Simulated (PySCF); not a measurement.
Here is a job for PySCF.
```python
from pyscf import gto, scf, mcscf
import numpy

mol = gto.Mole()
mol.atom = '''
    Se    0.496052    0.016187    0.550162
    C    -0.829157   -1.045282   -0.451127
    C    -2.061326   -0.247932   -0.827993
    H    -1.075337   -1.879412    0.206370
    H    -0.310443   -1.422929   -1.332827
    H    -1.792335    0.588288   -1.470646
    H    -2.557795    0.140135    0.059356
    H    -2.763618   -0.879799   -1.369302
    O     1.042858    1.088541   -0.800829
    H     0.633804    1.954325   -0.717118
'''
mol.basis = 'sto-3g'
mol.charge = 0
mol.spin = 0
mol.verbose = 4
mol.build()

mf = scf.RHF(mol)
mf.kernel()
mc = mcscf.CASSCF(mf, 6, 4)
mc.fix_spin_(ss=0.0)
mc = mc.state_average_([0.5, 0.5])
mc.kernel()
```

Problem. What is the computed nuclear repulsion energy (SA2-CASSCF(4,6)/STO-3G (PySCF))?

Solution. 276.0897 Eh

Problem. What is the computed total energy of the lowest state (SA2-CASSCF(4,6)/STO-3G)?

Solution. -2525.6877 Eh

Problem. Give the SCF-reference Mulliken (on the basis functions themselves) charges in atom order at the level SA2-CASSCF(4,6)/STO-3G.

Solution. Se1 0.18, C2 -0.18, C3 -0.18, H4 0.07, H5 0.07, H6 0.06, H7 0.06, H8 0.06, O9 -0.35, H10 0.19
